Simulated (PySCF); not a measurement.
Species: Ag(PMe3)I, C₃H₉AgIP (singlet state).
Bonds: Ag1–P2, Ag1–I15, P2–C3, P2–C4, P2–C5. Hydrogens: H6, H7, H8 on C3; H9, H10, H11 on C4; H12, H13, H14 on C5.

Method: PySCF, PBE0-D3(BJ)/def2-SVP geometry optimisation, gas phase, def2 core potentials past Kr.

(1) What internal coordinates does the optimisation give?

Results:

(1) 
```csv
bond,length (Å)
Ag1–P2,2.372
Ag1–I15,2.589
"P2–C3, P2–C4, P2–C5",1.828
C3–H6 and 8 like bonds,1.100
```

Bonds in one row agree within 0.01 Å and their mean is given. A selection of angles:
```csv
angle,degrees
P2–Ag1–I15,179.2
Ag1–P2–C3,115.2
C3–P2–C4,103.5
P2–C3–H6,111.3
P2–C3–H7,109.4
H6–C3–H7,109.4
H7–C3–H8,108.0
```

All 3 C–P bonds measure 1.828 Å. Ag1 (silver bonded to I and P) is linear (angle 179.2°). P2 (phosphorus bonded to Ag and 3 C) is distorted tetrahedral (angles from 103.5° to 115.2°).

Point group: C3v (tolerance 0.08 Å). Whether it is a minimum is left open (no frequencies).

Cost: the PBE0-D3(BJ)/def2-SVP geometry optimisation behind this (15 atoms in its input) took 1.8 min (wall time) on one thread of Arm Neoverse V1, with a peak memory of 0.68 GiB. The host was shared with other jobs.
